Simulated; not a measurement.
Species: U. Configuration: [Rn] 5f3 6d1 7s2.

Calculated with a radial shooting solver on a logarithmic mesh with Libxc functionals: scalar-relativistic Kohn-Sham, PBE, spin-polarised, spherical densities, point nucleus; open shells are filled with parallel spins first (spin-orbit coupling, left out, can overturn this in heavy ions).

Energy parts (eV):
part                       energy
total                  -761350.61
kinetic                 896659.03
electron-nucleus      -1928499.67
Hartree                 283331.37
exchange-correlation    -12841.34

Orbitals (lengths in bohr, moments of r in powers of bohr; <r^-3> diverges for s and p1/2; r(90%) holds 90 % of the orbital's charge):
| orbital | occ. | eigenvalue (eV) | <r> | r(90%) | <r^-3> |
|---|---|---|---|---|---|
| 1s up | 1 | -116110.7 | 0.01363 | 0.0253 | - |
| 1s down | 1 | -116110.7 | 0.01363 | 0.0253 | - |
| 2s up | 1 | -21709.32 | 0.05726 | 0.0895 | - |
| 2s down | 1 | -21709.30 | 0.05726 | 0.0895 | - |
| 2p up | 3 | -18022.31 | 0.05340 | 0.0874 | 47540 |
| 2p down | 3 | -18022.30 | 0.05340 | 0.0874 | 47540 |
| 3s up | 1 | -5481.127 | 0.1478 | 0.217 | - |
| 3s down | 1 | -5480.871 | 0.1478 | 0.217 | - |
| 3p up | 3 | -4458.216 | 0.1521 | 0.228 | 11530 |
| 3p down | 3 | -4457.949 | 0.1521 | 0.228 | 11530 |
| 3d up | 5 | -3574.164 | 0.1384 | 0.214 | 1280 |
| 3d down | 5 | -3573.954 | 0.1383 | 0.214 | 1281 |
| 4s up | 1 | -1396.695 | 0.3201 | 0.458 | - |
| 4s down | 1 | -1396.519 | 0.3201 | 0.458 | - |
| 4p up | 3 | -1062.738 | 0.3449 | 0.498 | 3031 |
| 4p down | 3 | -1062.592 | 0.3449 | 0.498 | 3030 |
| 4d up | 5 | -727.7106 | 0.3580 | 0.529 | 306.6 |
| 4d down | 5 | -727.5512 | 0.3580 | 0.529 | 306.6 |
| 4f up | 7 | -372.6412 | 0.3546 | 0.550 | 68.44 |
| 4f down | 7 | -372.3888 | 0.3546 | 0.549 | 68.43 |
| 5s up | 1 | -310.4669 | 0.6673 | 0.941 | - |
| 5s down | 1 | -309.5878 | 0.6664 | 0.940 | - |
| 5p up | 3 | -207.5450 | 0.7520 | 1.07 | 713.1 |
| 5p down | 3 | -206.3595 | 0.7506 | 1.07 | 717.0 |
| 5d up | 5 | -99.4759 | 0.8843 | 1.29 | 58.57 |
| 5d down | 5 | -97.9479 | 0.8821 | 1.28 | 59.04 |
| 5f up | 3 | -3.9742 | 1.487 | 2.44 | 5.422 |
| 5f down | 0 | -2.2384 | 1.528 | 2.54 | 5.335 |
| 6s up | 1 | -48.5322 | 1.470 | 2.09 | - |
| 6s down | 1 | -46.6917 | 1.473 | 2.09 | - |
| 6p up | 3 | -23.8352 | 1.816 | 2.62 | 115.0 |
| 6p down | 3 | -22.2133 | 1.828 | 2.64 | 112.7 |
| 6d up | 1 | -2.6808 | 3.194 | 5.05 | 3.805 |
| 6d down | 0 | -1.7482 | 3.481 | 5.64 | 3.201 |
| 7s up | 1 | -4.4725 | 4.004 | 5.85 | - |
| 7s down | 1 | -3.8353 | 4.170 | 6.14 | - |

The highest occupied level is 6d up at -2.681 eV. For comparison, the ionisation energy in NIST's Atomic Spectra Database is 6.194 eV (measured). In exact Kohn-Sham theory the highest level is minus the ionisation energy, but local and semilocal functionals leave it too shallow, through self-interaction and a potential that decays too fast; potentials with the right tail come closer. Summed over all electrons, <r^2> = 104.4 bohr^2, which gives a Langevin (diamagnetic) susceptibility term of -82.7 x 10^-6 cm^3/mol. Spin moment in Bohr magnetons: 4.

Cost: the run behind this took 0.37 s (wall time) on one thread (processor not recorded).
